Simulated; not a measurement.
System: C₂H₈N₂, charge 0, singlet. C2H8N2 (ethane-1,2-diamine, SMILES C(CN)N).
B3LYP-D3(BJ)/def2-TZVP minimum (the conformer with N-C-C-N anti) from the program:
```
C
H 1 1.0913
H 1 1.1021 2 106.72
N 1 1.4625 2 108.58 3 122.90
H 4 1.0123 1 110.90 2 -54.22
H 4 1.0137 5 107.05 1 120.96
C 1 1.5216 2 108.57 3 -117.10
H 7 1.0913 1 108.57 2 -57.72
H 7 1.1021 8 106.72 1 117.10
N 7 1.4625 8 108.58 9 122.90
H 10 1.0123 7 110.90 8 -54.22
H 10 1.0137 11 107.05 7 120.96
```

Total energies in hartree. UHF or UKS for unpaired electrons; spin-orbit terms are left out. Cores are frozen in correlated methods. No relativity. For partners of very few electrons the exact lower level stands in for a higher one.

| species | HF/cc-pVTZ | CCSD(T)/cc-pVTZ | HF/cc-pVQZ | CCSD(T)/cc-pVQZ | CCSD(T)/cc-pVDZ | CCSDT(Q)/cc-pVDZ |
|---|---|---|---|---|---|---|
| 1: C2H8N2 (ethane-1,2-diamine, SMILES NCCN) | -189.34813 | -190.20347 | -189.36253 | -190.26454 | -189.99114 | -189.99324 |
| 2: N (quartet) | -54.40069 | -54.51471 | -54.40372 | -54.52482 | -54.47850 | -54.47866 |
| 3: C (triplet) | -37.69157 | -37.78076 | -37.69331 | -37.78654 | -37.76038 | -37.76071 |
| 4: H (doublet) | -0.49981 | -0.49981 | -0.49995 | -0.49995 | -0.49928 | -0.49928 |

**Question.** Work out the enthalpy of formation at 298 K (by atomisation, with harmonic B3LYP-D3(BJ) thermal terms and the atoms' measured values of the G2/97 table; no spin-orbit terms) in kcal/mol: take Hartree-Fock from cc-pVQZ, extrapolate the CCSD(T) correlation energy as X^-3 (X = 3, 4), and add CCSDT(Q) - CCSD(T) in cc-pVDZ. The further terms named in the bracket sum to +1.65837 hartree. 1 hartree = 627.51 kcal/mol.

**Answer.** 
Species 1: correlation (64·(-0.90201) - 27·(-0.85534))/37 = -0.93607; step -0.00210; E1 = -189.36253 + (-0.93607) + (-0.00210) = -190.30070
Species 2: correlation (64·(-0.12110) - 27·(-0.11402))/37 = -0.12627; step -0.00016; E2 = -54.40372 + (-0.12627) + (-0.00016) = -54.53015
Species 3: correlation (64·(-0.09323) - 27·(-0.08919))/37 = -0.09618; step -0.00033; E3 = -37.69331 + (-0.09618) + (-0.00033) = -37.78982
Species 4: correlation (64·(0.00000) - 27·(0.00000))/37 = 0.00000; step +0.00000; E4 = -0.49995 + (0.00000) + (+0.00000) = -0.49995
+1·E1 -2·E2 -2·E3 -8·E4 +1.65837 = -0.00279 hartree = -1.8 kcal/mol. Measured: -4.3 kcal/mol, -18.0 kJ/mol (CRC Handbook, as tabulated in the package chemicals); atomic spin-orbit terms, which the calculations lack, would raise the computed values. The composite differs from it by +2.5 kcal/mol; core, relativistic and spin-orbit terms are not in it. Part of the gap comes from the conformer: the anti form was computed, while the gas consists mainly of the lower-lying gauche forms. The tabulated value was not checked at its source.
